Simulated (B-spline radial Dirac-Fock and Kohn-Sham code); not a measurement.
**Ionisation of each subshell: U¹⁹⁺**

System: uranium as U¹⁹⁺, 1s2 2s2 2p6 3s2 3p6 3d10 4s2 4p6 4d10 4f14 5s2 5p6 5d5; nuclear rms radius 5.8571 fm (A = 238).

Input of the calculation (task.json; shells as n, l, electrons):

```json
{"items": [{
  "Z": 92,
  "q": 19,
  "cfg": [[1, 0, 2], [2, 0, 2], [2, 1, 6], [3, 0, 2], [3, 1, 6], [3, 2, 10], [4, 0, 2], [4, 1, 6], [4, 2, 10], [4, 3, 14], [5, 0, 2], [5, 1, 6], [5, 2, 5]],
  "A": 238,
  "rrms": 5.8571,
  "do": ["binding"]
}]}
```

Run with: `python xray_run.py task.json out`

Level of theory: Dirac-Fock ΔSCF + Breit + QED; a radial atomic solver. The model has no electron correlation. Energies are counted from the vacuum level.

All terms are in eV, carry their sign (relaxation lowers the binding energy) and add up to the binding energy; ⟨r⟩ is the mean radius of the orbital in the initial state.

```tsv
subshell	−ε (Koopmans)	relaxation	Gaunt	retardation	self-energy	vacuum polarisation	binding energy	⟨r⟩ (bohr)
1s	116842.8	-94.61	-531.33	51.37	-341.26	85.14	116012.1	0.014
2s	22336.9	-52.94	-64.62	5.02	-55.76	13.40	22182.0	0.057
2p1/2	21527.6	-58.71	-108.94	10.43	-4.86	1.56	21367.0	0.046
2p3/2	17695.6	-52.70	-69.13	16.43	-5.11	-0.40	17584.7	0.056
3s	6017.5	-26.33	-12.88	1.00	-13.11	3.14	5969.3	0.147
3p1/2	5650.5	-27.88	-21.70	1.72	-1.48	0.40	?	0.138
3p3/2	4757.7	-24.65	-13.33	3.34	-1.36	-0.12	4721.6	0.156
3d3/2	4179.0	-28.26	-9.77	0.97	0.83	-0.14	4142.6	0.135
3d5/2	3999.2	-27.19	-6.89	1.05	0.37	-0.13	3966.4	0.141
4s	1865.6	-8.42	-3.08	0.25	-3.50	0.84	1851.7	0.319
4p1/2	1698.9	-8.58	-5.20	0.41	-0.33	0.10	1685.3	0.318
4p3/2	1462.1	-7.05	-2.94	0.82	-0.30	-0.04	1452.6	0.352
4d3/2	1194.9	-7.40	-1.73	0.15	0.24	-0.04	1186.1	0.349
4d5/2	1150.9	-6.95	-1.04	0.18	0.13	-0.04	1143.2	0.360
4f5/2	800.0	-7.68	-0.07	-0.07	0.21	-0.03	792.4	0.347
4f7/2	788.6	-7.44	0.24	-0.06	0.17	-0.03	781.5	0.352
5s	706.1	-1.29	-0.81	0.07	-0.93	0.23	703.4	0.652
5p1/2	635.1	-1.25	-1.29	0.10	-0.07	0.03	632.6	0.672
5p3/2	573.4	-0.96	-0.72	0.22	-0.07	-0.01	571.8	0.733
5d	463.3	-0.76	-0.26	0.04	0.05	-0.01	462.4	0.805
```

Task: Which binding energy belongs in the row of 3p1/2?

Result: 5601.6 eV, the sum of the terms in that row (to rounding).

For the deepest level, K (1s), the Breit terms make up -0.414 % of the binding energy, QED -0.221 % and orbital relaxation -0.082 %.

Spin-orbit splittings: 2p 3782.3 eV, 3p 879.9 eV, 3d 176.2 eV, 4p 232.7 eV, 4d 42.95 eV, 4f 10.87 eV, 5p 60.79 eV.

Going to the tabulated ground configuration of the next ion removes an electron from O4,5 (5d), computed at 462.4 eV. NIST lists 458 ± 4 eV as the ionisation energy of this species (theoretical), -4.39 eV from the computed value. Where a p, d or f shell is open in either ion the computed value averages over both j values and all terms, while the table refers to the lowest levels; that difference holds spin-orbit splitting (largest in heavy or highly charged ions), term energies where several electrons share open shells, and correlation, and it can reach 10 % or more.
